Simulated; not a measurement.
All-electron atom: the carbon ion C3+ in [He] 2s1. Method: Dirac Kohn-Sham, PBE, spin-unpolarised, spherical densities, finite nucleus; Fermi nuclear charge, rms radius 2.4702 fm; computed with a radial shooting solver on a logarithmic mesh with Libxc functionals.

Radial electron density D(r) = 4 pi r^2 rho(r):

```
   r/bohr * D(r) (the largest magnitude, 6.17, reaches the edge; | marks zero)
  0.01022 |*
  0.01249 | *
  0.01513 |  *
  0.01848 |   *
  0.02257 |     *
  0.02757 |       *
  0.03367 |          *
  0.04113 |              *
  0.04983 |                   *
  0.06086 |                         *
  0.07434 |                                *
   0.0908 |                                       *
   0.1109 |                                              *
   0.1355 |                                                   *
   0.1641 |                                                      *
   0.2005 |                                                     *
   0.2448 |                                               *
   0.2991 |                                      *
   0.3653 |                          *
   0.4461 |                *
   0.5406 |         *
   0.6603 |      *
   0.8064 |      *
    0.985 |       *
    1.203 |       *
    1.458 |     *
     1.78 |  *
    2.175 |*
    2.656 *
    3.244 *
    3.963 *
```

D(r) has 2 maxima, at r = 0.172, 1.05 bohr, and minima at 0.733 bohr, inside which lie 2.09 electrons.

Time and hardware: the calculation behind this took 0.04 s of wall time on one thread (processor not recorded).
